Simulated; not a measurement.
Values are calculated unless marked as measured or tabulated.
All-electron atom: Ru+ in [Kr] 4d7 (the NIST ground configuration). Level of theory: scalar-relativistic Kohn-Sham, PW91, spin-polarised, spherical densities, finite nucleus; open shells are filled with parallel spins first (spin-orbit coupling, left out, can overturn this in heavy ions); Fermi nuclear charge, rms radius 4.4809 fm (a radial shooting solver on a logarithmic mesh with Libxc functionals).

Normalised radial functions P(r) = r R(r), r in bohr:

r           4s up    4p up
0.002581   0.0889   0.0032
0.003882   0.1230   0.0066
0.005837   0.1645   0.0136
0.008778   0.2086   0.0277
0.0132     0.2417   0.0550
0.01985    0.2367   0.1043
0.02985    0.1542   0.1836
0.04489   -0.0349   0.2868
0.06751   -0.2861   0.3645
0.1015    -0.4070   0.3022
0.1527    -0.1382  -0.0110
0.2296     0.4323  -0.4486
0.3452     0.5804  -0.5134
0.5192    -0.1976   0.1304
0.7807    -1.0653   0.9211
1.174     -0.9720   0.9935
1.766     -0.3679   0.4909
2.655     -0.0559   0.1139
3.993     -0.0026   0.0100
6.004     0.0000   0.0002

4s up: eigenvalue -84.582 eV, 3 radial nodes at r = 0.0422, 0.170, 0.481 bohr, <r> = 1.02 bohr, 90 % of the charge inside 1.49 bohr. 4p up: eigenvalue -54.718 eV, 2 radial nodes at r = 0.151, 0.488 bohr, <r> = 1.13 bohr, 90 % of the charge inside 1.68 bohr.

The calculation behind this took 0.3 s of wall time on one thread of Arm Neoverse N1. The host was shared with other jobs.
